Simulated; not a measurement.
Results of a calculation; reference values are marked as such.
All-electron atom: Ca V in [Ne] 3s2 3p4.

Code: a radial shooting solver on a logarithmic mesh with Libxc functionals. Model: Dirac Kohn-Sham, RPBE, spin-unpolarised, spherical densities, finite nucleus; open shells are shared between the two j in proportion to 2j + 1; Fermi nuclear charge, rms radius 3.4776 fm.

Energy parts (eV):
total: -18379.502
kinetic: 18527.417
electron-nucleus: -42793.753
Hartree: 6827.258
exchange-correlation: -940.423

Orbitals (lengths in bohr, moments of r in powers of bohr; r(max) is where P^2 peaks):
| orbital | occ. | eigenvalue (eV) | r(max) | <r^2> | small-component weight |
|---|---|---|---|---|---|
| 1s1/2 | 2 | -4009.525 | 0.05026 | 0.007937 | 5.11e-03 |
| 2s1/2 | 2 | -472.1571 | 0.2996 | 0.1562 | 8.61e-04 |
| 2p1/2 | 2 | -395.0493 | 0.2450 | 0.1308 | 8.39e-04 |
| 2p3/2 | 4 | -391.3444 | 0.2470 | 0.1327 | 8.31e-04 |
| 3s1/2 | 2 | -97.5698 | 0.9702 | 1.375 | 1.86e-04 |
| 3p1/2 | 1.33333 | -77.6890 | 1.003 | 1.554 | 1.64e-04 |
| 3p3/2 | 2.66667 | -77.2286 | 1.008 | 1.569 | 1.62e-04 |
| 3d3/2 | 0 | -47.5779 | 1.028 | 2.030 | 1.11e-04 |
| 3d5/2 | 0 | -47.5355 | 1.029 | 2.034 | 1.11e-04 |
| 4s1/2 | 0 | -34.5214 | 2.433 | 7.433 | 5.43e-05 |

The highest occupied level is 3p3/2 at -77.229 eV. The density falls to 0.001 e/bohr^3 at r = 2.66 bohr. Summed over all electrons, <r^2> = 10.13 bohr^2, which gives a Langevin (diamagnetic) susceptibility term of -8.02 x 10^-6 cm^3/mol. The electron density at the nucleus is 6175 e/bohr^3.

The run behind this took 0.05 s of wall time on one thread (processor not recorded).
